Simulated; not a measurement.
Exchange energies: the exact (Fock) value of the Kohn-Sham orbitals and density-functional approximations, as 100 (|E| - |E exact|)/|E exact|, negative where the magnitude is too small. Species: Rg [Rn] 5f14 6d10 7s1; Xe [Xe]. All-electron calculation, non-relativistic Kohn-Sham, exchange-only PBE, spin-polarised, spherical densities, point nucleus. Program: a radial shooting solver on a logarithmic mesh with Libxc functionals. Every spin shell is full or empty, so the densities are truly spherical. Functionals are evaluated on that one density, not self-consistently.

functional,Rg,Xe
exact (hartree),-586.827,-178.978
LDA,-3.29,-4.72
PBE,-0.35,-0.44
RPBE,-0.26,-0.26
PW91,+0.01,-0.02
PW86,-0.52,-0.24
WC,-0.56,-0.85
AM05,-3.15,-4.42
SOGGA,-1.60,-2.24
B86b,-0.05,-0.03
G96,+0.45,+0.34
APBE,+0.16,+0.28
MS2,-0.71,-0.62
MVS,+0.01,+0.05

Of two timed runs behind this, the shorter took 0.32 s of wall time and the longer 0.54 s, on one thread (processor not recorded).
